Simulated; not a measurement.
Hg(CN)2 (HgC₂N₂), relaxed as a singlet with RKS B3LYP-D4/def2-SVP, starting from the GFN2-xTB geometry. Force threshold 0.02 eV/Å.

In the def2 sets Hg takes a core potential; there is no spin–orbit coupling.

Start:

```xyz
5

Hg    0.004    0.006    0.003
C     0.777    0.549   -1.969
N     1.183    0.820   -3.004
C    -0.776   -0.544    1.971
N    -1.187   -0.832    2.999
```

Q: Estimate the energy that the relaxation releases and the steps that it takes.

A: 37.8 kJ/mol, in 4 steps; 6.5 s on 4 threads of Intel Xeon Platinum 8259CL on a shared host. No frequencies were taken in this run, so the end may be a saddle point.

Q: Does the start keep its bonding and symmetry?

A: By distances, no bond broke or formed. The bond that changes most is Hg1–C4, from 2.19 to 2.03 Å (atoms count from 1). Point group D∞h at the start, D∞h at the end, both within 0.05 Å.

Q: Predict the relaxed structure.

A: 
```csv
atom,x (Å),y (Å),z (Å)
Hg1,0.001,0.002,0.001
C2,0.722,0.506,-1.828
N3,1.134,0.790,-2.876
C4,-0.721,-0.504,1.829
N5,-1.136,-0.794,2.874
```
Bond lengths: 2 × C–Hg 2.03 Å; 2 × C–N 1.16 Å.
